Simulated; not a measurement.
Reaction (substitution at a C–C bond): `CC=C=O` + `[OH][Ga]([F])[F]` → `C[O][Ga]([F])[F]` + `C=C=O`

Program: an electronic-structure code. Geometries: PBE0-D4/def2-TZVP. ΔE: electronic, gas phase. CCSD(T)/CBS adds triple-zeta CCSD(T) − MP2 to the extrapolated MP2 energy (def2 sets, frozen cores). This one scheme is used for every species. DFT in def2-TZVPP. B3LYP here is the variant with VWN-RPA as its local correlation; programs differ in this. For Ga outer-core shells are correlated without core-valence functions, which leaves a few kJ/mol of doubt a bond. Scalar relativity is left out up to krypton. One conformer a species, not always the lowest.

| level | ΔE (eV) |
| --- | --- |
| ωB97X-V | 0.55 |
| PBE-QIDH | 0.62 |
| revPBE | 0.58 |
| B3LYP | 0.54 |
| r2SCAN0 | 0.59 |
| CCSD(T)/def2-SVP | 0.53 |
| CCSD/def2-TZVPP | 0.58 |
| CCSD(T)/def2-TZVPP | 0.58 |

What does CCSD(T)/CBS give? (An estimate is asked.)

The calculation gave: +0.60 eV. The listed levels differ from it by -0.05, 0.02, -0.02, -0.06, -0.01, -0.07, -0.02, -0.02 eV.

Largest T1 diagnostic among the species: 0.016.

In def2-TZVPP, CCSD(T) changes the Hartree–Fock value by +0.09 eV (the triples alone add +0.01 eV) and MP2 changes it by +0.15 eV. Leaving LDA and LC-ωPBE aside and taking each functional with its dispersion term where it has one, the values, not all of them listed here, spread over 0.12 eV, from BLYP-D4 to PBE-QIDH. At CCSD(T), def2-SVP lies −0.07 eV from the extrapolated value and def2-TZVPP −0.02 eV.

CCSD(T)/CBS has its own doubt, a few kJ/mol and more with outer-core shells, so smaller differences from it don't rank the levels.

Wall times of runs on species here (5 to 8 atoms): BLYP-D4/def2-TZVPP single point (4 runs), 0.7 to 5.5 s each; LC-wPBE/def2-TZVPP single point (3 runs), 1.1 to 6.5 s each; PBE0-D4/def2-TZVP relaxation (4 runs), 6 s to 2 min each; PBE0-D4/def2-TZVP vibrational analysis (4 runs), 21 s to 5.2 min each. They ran on 2 to 4 threads of Arm Neoverse V1 or Arm Neoverse V2 (where recorded). Some hosts were shared, so the times are rough. The program was a development build.
